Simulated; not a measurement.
Fm, configuration [Rn] 5f12 7s2.

Calculated with a radial shooting solver on a logarithmic mesh with Libxc functionals: scalar-relativistic Kohn-Sham, r2SCAN, spin-polarised, spherical densities, finite nucleus; open shells are filled with parallel spins first (spin-orbit coupling, left out, can overturn this in heavy ions); meta-GGA in the generalised Kohn-Sham scheme; Fermi nuclear charge, rms radius 5.89 fm (estimated from 0.836 A^(1/3) + 0.57 fm).

Energy parts (eV):
| part | energy |
|---|---|
| total | -944151.08 |
| kinetic | 1153664.73 |
| electron-nucleus | -2430223.21 |
| Hartree | 347388.86 |
| exchange-correlation | -14981.48 |

Orbitals (lengths in bohr, moments of r in powers of bohr; r(90%) holds 90 % of the orbital's charge):
orbital  occ.  eigenvalue (eV)  r(90%)       <r^4>   <1/r>
1s down     1        -142711.0  0.0225   1.240e-07   143.7
1s up       1        -142711.0  0.0225   1.240e-07   143.7
2s up       1        -27616.01  0.0790  0.00001624   33.97
2s down     1        -27616.01  0.0790  0.00001624   33.97
2p up       3        -22195.43  0.0789  0.00001626   26.92
2p down     3        -22195.42  0.0789  0.00001626   26.92
3s up       1        -7169.608   0.191   0.0005701   12.41
3s down     1        -7169.195   0.191   0.0005700   12.42
3p up       3        -5689.070   0.204   0.0007310   10.46
3p down     3        -5688.627   0.204   0.0007309   10.46
3d up       5        -4563.132   0.193   0.0005733   9.591
3d down     5        -4562.792   0.193   0.0005732   9.591
4s up       1        -1920.032   0.399     0.01103   5.436
4s down     1        -1919.846   0.399     0.01103   5.435
4p up       3        -1436.811   0.439     0.01603   4.674
4p down     3        -1436.704   0.439     0.01603   4.673
4d up       5        -1005.611   0.464     0.01975   4.212
4d down     5        -1005.469   0.464     0.01974   4.211
4f up       7        -570.2930   0.467     0.02014   3.868
4f down     7        -569.9608   0.467     0.02012   3.868
5s up       1        -441.6594   0.801      0.1826   2.499
5s down     1        -440.5777   0.800      0.1818   2.503
5p up       3        -287.9114   0.915      0.3090   2.126
5p down     3        -286.4198   0.914      0.3078   2.130
5d up       5        -140.1643    1.08      0.5952   1.789
5d down     5        -138.4167    1.08      0.5953   1.792
6s up       1         -61.8609    1.79       4.509   1.060
6s down     1         -60.5684    1.80       4.612   1.053
6p up       3         -26.2320    2.33       13.05  0.8083
6p down     3         -25.4407    2.35       13.57  0.8007
5f up       7          -5.8690    1.79       5.932   1.218
5f down     5          -4.3139    1.84       7.162   1.204
7s up       1          -4.1696    5.76       469.5  0.3199
7s down     1          -4.0880    5.84       495.6  0.3159

The highest occupied level is 7s down at -4.088 eV. The electron density at the nucleus is 1.368e+07 e/bohr^3 (large components only). Spin moment in Bohr magnetons: 2. The density falls to 0.001 e/bohr^3 at r = 5.06 bohr. For comparison, the ionisation energy in NIST's Atomic Spectra Database is 6.5 eV (semi-empirical). In exact Kohn-Sham theory the highest level is minus the ionisation energy, but local and semilocal functionals leave it too shallow, through self-interaction and a potential that decays too fast; potentials with the right tail come closer. The spin density at the nucleus is 2.66 e/bohr^3 (1s 0.05, 2s -0.94, 3s -17.05, 4s 21.93, 5s -59.64, 6s 50.69, 7s 7.62). Summed over all electrons, <r^2> = 88.39 bohr^2, which gives a Langevin (diamagnetic) susceptibility term of -70 x 10^-6 cm^3/mol.

Cost: the calculation behind this took 0.64 s (wall time) on one thread of Arm Neoverse N1. The host was shared, so the time is rough.
